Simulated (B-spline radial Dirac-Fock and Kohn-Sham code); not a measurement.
Ionisation of each subshell: B³⁺

System: B³⁺ in the configuration 1s2, inside a Watson sphere of charge -3 and radius 3 Å (a model of the Madelung potential; inside it an electron's potential energy is raised by 14.4 eV); nuclear rms radius 2.406 fm (A = 11).

Model: Dirac-Fock (average of configuration) total-energy differences with a finite nucleus, the Breit interaction including its frequency dependence, and self-energy and vacuum-polarisation corrections. Program: a radial atomic solver. Electron correlation is not included. Energies are counted from the vacuum level.

All terms are in eV, carry their sign (relaxation lowers the binding energy) and add up to the binding energy; ⟨r⟩ is the mean radius of the orbital in the initial state.

```tsv
subshell	−ε (Koopmans)	relaxation	Breit	QED	binding energy	⟨r⟩ (bohr)
K	245.3	-1.52	-0.04	-0.01	243.8	0.324
```

Values without a named source are computed, but for edge energies of neutral atoms, which are taken from tables.
